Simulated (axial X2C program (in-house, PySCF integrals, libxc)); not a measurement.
**What spin–orbit coupling does to TsO⁻**

Calculated with an axial X2C code built on PySCF integrals. Spin-free means the one-electron spin-free X2C Hamiltonian; two-component (2c) means X2C with spin–orbit coupling and atomic mean-field two-electron Coulomb and Gaunt terms, so the difference of the two also holds small scalar two-electron terms. Basis: Ts dyall-acv3z [15s17p12d9f1g], O dyall-av3z [7s6p3d2f] (cores contracted in-house); Gaussian nuclei, density fitting, unrestricted open shells. Masses: Ts 294 u (mass number), O 15.995 u.

Spin-free state: M_S = 0, Λ = 0 (closed shell); fragments Ts- + O.

```json
{"level": "PBE0", "Re (Å)": "2.124", "ωe (cm⁻¹)": "547.8", "μ (D)": "-5.39"}
{"level": "PBEsol", "Re (Å)": "2.128", "ωe (cm⁻¹)": "548.0", "μ (D)": "-5.20"}
```

Dipoles are positive if O is the positive end and refer to the centre of mass.

Two-component determinant lowest at the distance of the search:

Ω = 0 (closed shell); fragments Ts- + O for PBE0; Ts + O- for PBEsol.

```json
{"level": "PBE0", "Re (Å)": "2.200", "ωe (cm⁻¹)": "487.8", "μ (D)": "-6.45"}
{"level": "PBEsol", "Re (Å)": "2.204", "ωe (cm⁻¹)": "485.9", "μ (D)": "-6.16"}
```

(1) From the two tables, how do the constants change at the PBE0 level (2c against spin-free)?

The state is one determinant whose occupation by symmetry is held fixed; it was picked as the lowest of a PBE0 search that is not exhaustive. Closed shells are restricted here (equal orbitals for both partners); the stretched side of such a curve lies too high. De is not given where an atomic determinant may have missed its ground term or J level, or where the truncated virtual space spoils (T). Without a current term, density functionals place determinants with orbital angular momentum somewhat too high. The highest occupied level of some functionals is positive through self-interaction error; at Hartree–Fock it is bound.

Results:

(1) At the PBE0 level Re goes up by 0.076 Å and ωe decreases by 60.0 cm⁻¹.

Cost: 4 timed runs behind this (inputs of 2 atoms) needed 6.5 to 21 s of wall time each, on one thread of Arm Neoverse N1. The hosts were shared with other jobs.
